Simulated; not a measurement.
Values are calculated unless marked as measured or tabulated.
Neutral rutherfordium, configuration [Rn] 5f14 6d2 7s2. Code: a radial shooting solver on a logarithmic mesh with Libxc functionals. Model: scalar-relativistic Kohn-Sham, PBE, spin-unpolarised, spherical densities, point nucleus; hard spherical wall at 20 bohr.

Normalised radial functions P(r) = r R(r), r in bohr:

| r | 5p | 5d |
|---|---|---|
| 0.0007989 | 0.0068 | 0.0000 |
| 0.0009451 | 0.0088 | 0.0000 |
| 0.001118 | 0.0114 | 0.0001 |
| 0.001333 | 0.0149 | 0.0001 |
| 0.001577 | 0.0193 | 0.0002 |
| 0.001865 | 0.0250 | 0.0003 |
| 0.002207 | 0.0322 | 0.0004 |
| 0.00261 | 0.0415 | 0.0007 |
| 0.003088 | 0.0533 | 0.0010 |
| 0.003653 | 0.0683 | 0.0016 |
| 0.004321 | 0.0871 | 0.0024 |
| 0.005111 | 0.1104 | 0.0037 |
| 0.006047 | 0.1390 | 0.0057 |
| 0.00721 | 0.1753 | 0.0089 |
| 0.008529 | 0.2164 | 0.0135 |
| 0.01009 | 0.2634 | 0.0205 |
| 0.01194 | 0.3152 | 0.0307 |
| 0.01412 | 0.3691 | 0.0456 |
| 0.0167 | 0.4203 | 0.0670 |
| 0.01976 | 0.4616 | 0.0970 |
| 0.02337 | 0.4830 | 0.1379 |
| 0.02765 | 0.4720 | 0.1917 |
| 0.0327 | 0.4152 | 0.2597 |
| 0.03869 | 0.3018 | 0.3403 |
| 0.04613 | 0.1183 | 0.4326 |
| 0.05457 | -0.1071 | 0.5162 |
| 0.06455 | -0.3501 | 0.5760 |
| 0.07636 | -0.5570 | 0.5863 |
| 0.09033 | -0.6588 | 0.5189 |
| 0.1069 | -0.5911 | 0.3524 |
| 0.1264 | -0.3254 | 0.0859 |
| 0.1495 | 0.0990 | -0.2470 |
| 0.1769 | 0.5608 | -0.5725 |
| 0.2092 | 0.8813 | -0.7877 |
| 0.2495 | 0.8835 | -0.7863 |
| 0.2952 | 0.4992 | -0.5160 |
| 0.3491 | -0.1682 | -0.0207 |
| 0.413 | -0.8908 | 0.5726 |
| 0.4886 | -1.4113 | 1.0902 |
| 0.5779 | -1.5706 | 1.3830 |
| 0.6837 | -1.3812 | 1.3938 |
| 0.8087 | -0.9953 | 1.1754 |
| 0.9567 | -0.5944 | 0.8466 |
| 1.132 | -0.2938 | 0.5242 |
| 1.339 | -0.1189 | 0.2782 |
| 1.596 | -0.0364 | 0.1202 |
| 1.888 | -0.0091 | 0.0448 |
| 2.234 | -0.0017 | 0.0136 |
| 2.643 | -0.0002 | 0.0033 |
| 3.126 | 0.0000 | 0.0006 |
| 3.698 | 0.0000 | 0.0001 |
| 4.374 | 0.0000 | 0.0000 |
| 5.174 | 0.0000 | 0.0000 |
| 6.121 | 0.0000 | 0.0000 |
| 7.241 | 0.0000 | 0.0000 |
| 8.634 | 0.0000 | 0.0000 |
| 10.21 | 0.0000 | 0.0000 |
| 12.08 | 0.0000 | 0.0000 |
| 14.29 | 0.0000 | 0.0000 |
| 16.91 | 0.0000 | 0.0000 |
| 20 | 0.0000 | 0.0000 |

5p: eigenvalue -336.37 eV, 3 radial nodes at r = 0.0506, 0.144, 0.336 bohr, <r> = 0.600 bohr, 90 % of the charge inside 0.851 bohr. 5d: eigenvalue -169.42 eV, 2 radial nodes at r = 0.132, 0.351 bohr, <r> = 0.688 bohr, 90 % of the charge inside 0.997 bohr.

The run behind this took 0.23 s of wall time on one thread (processor not recorded).
